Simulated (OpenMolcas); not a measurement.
# Ni2+: ligand-field states by method

Ni2+ with 3 ligands (hydrogen cyanide (N-bound)) in trigonal planar coordination (D3h) at 1.87 Å. Ligand basis ANO-RCC-VDZP.
```
Ni    0.0000    0.0000    0.0000
N     1.8700    0.0000    0.0000
C     3.0200    0.0000    0.0000
H     4.0900    0.0000    0.0000
N    -0.9350    1.6195    0.0000
C    -1.5100    2.6154    0.0000
H    -2.0450    3.5420    0.0000
N    -0.9350   -1.6195    0.0000
C    -1.5100   -2.6154    0.0000
H    -2.0450   -3.5420    0.0000
```

- Program: OpenMolcas
- Basis: ANO-RCC-VTZP [6s5p3d2f1g]
- Scalar Hamiltonian: DKH2, point nucleus
- Active space: 8 electrons in 5 orbitals (3d)
- State averaging: 2S+1 = 3 even, 10 roots; 2S+1 = 1 even, 15 roots
- Spin-orbit coupling: state interaction with AMFI integrals over the reference wave functions

I. CASSCF
II. SS-CASPT2, IPEA 0.25 Eh, imaginary shift 0.1 Eh (closed shells correlated: 3s 3p and the ligand valence shells)
III. SS-CASPT2, IPEA 0.25 Eh, sigma2 regulariser 0.3 Eh (closed shells correlated: 3s 3p and the ligand valence shells)

Spin-free states (labels of D3, the rotations of D3h) in cm-1, each column counted from its own energy of the first state listed:

| State | Degeneracy | I | II | III |
| --- | --- | --- | --- | --- |
| 3E | 2 | 0 | 0 | 0 |
| 3A1 | 1 | 683 | -680 | -670 |
| 3A2 | 1 | 770 | -580 | -580 |
| 3E | 2 | 2377 | 1300 | 1300 |
| 3A2 | 1 | 2489 | 770 | 780 |
| 1A1 | 1 | 14396 | 7830 | 7840 |
| 1E | 2 | 16730 | 10930 | 10970 |
| 1E | 2 | 17176 | 12440 | 12440 |
| 3A2 | 1 | 17447 | 12480 | 12600 |
| 1E | 2 | 18874 | 12770 | 12770 |
| 3E | 2 | 22820 | 18730 | 18790 |
| 1A1 | 1 | 24704 | 18740 | 18780 |
| 1A2 | 1 | 24983 | 19040 | 19070 |
| 1E | 2 | 29110 | 25190 | 25200 |
| 1E | 2 | 29607 | 26270 | 26270 |
| 1A1 | 1 | 29654 | 26160 | 26170 |
| 1A1 | 1 | 61887 | 48260 | 48910 |

II puts a state of multiplicity 3 lowest, 680 cm-1 below that state. III puts a state of multiplicity 3 lowest, 670 cm-1 below that state.

From I to II, I's first state of the same spin (3A1) moves from 683 to -680 cm-1, by about -1400 cm-1.

From I to II, I's first state of another spin (1A1) moves from 14396 to 7830 cm-1, by about -6600 cm-1.

χT at 300 K: I 2.85, II 3.41, III 3.41 cm3 K/mol.

Roots that are degenerate in the reference are averaged as groups; the widest CASPT2 spread within a group is 83 cm-1 (the 2-fold group of multiplicity 3 near 681 cm-1 above the lowest state of its run, II). Shifts and gaps below about the spread of the groups concerned are not significant. Over all roots computed the reference weight is 0.69 to 0.71 in II, 0.70 to 0.71 in III; a low but even weight reflects the number of correlated electrons. Ligand-to-metal charge-transfer states are missing. No π* orbital is active, which lowers the field, and the bond length is a model value, so 10Dq can be off either way by tens of per cent, and charge-transfer states below the high d-d states are missing. An orbital doublet at a regular site is open to a Jahn-Teller distortion, which this geometry leaves out (holds for I). Without dynamic correlation the repulsion within the d shell is too large (B by tens of per cent), so at a given field states of lower spin stand too high (holds for I). With no ligand orbital active B as a rule stays too high, so bands that hang on it stand too high and its fall with covalency is understated (holds for I). Spin-orbit coupling mixes the spin-free states strongly: the lowest level takes only 53 % from its leading state, 3A1 (holds for II; III). A single d shell leaves out the double-shell effect, which counts most for late 3d ions, where the CASPT2 field can be off either way by tens of per cent (holds for II; III). For late 3d ions with one d shell CASPT2 can put B and the spin-flip bands somewhat low as well as high (holds for II; III). Free-ion shares, where given, are those of the reference states; single-state CASPT2 does not remix them (holds for II; III). No measured value stands beside these numbers; the geometry is a model, was not optimised and need not be the one that this ion takes.

Cost: 3 timed runs behind this (inputs of 10 atoms) took 47 s to 4.2 min of wall time each, on one thread of Arm Neoverse V2. Launch command: `OMP_NUM_THREADS=1 MOLCAS_MEM=2457 MOLCAS_PROJECT=a pymolcas a.inp > a.log`. The hosts were shared with other jobs, which can slow a run.
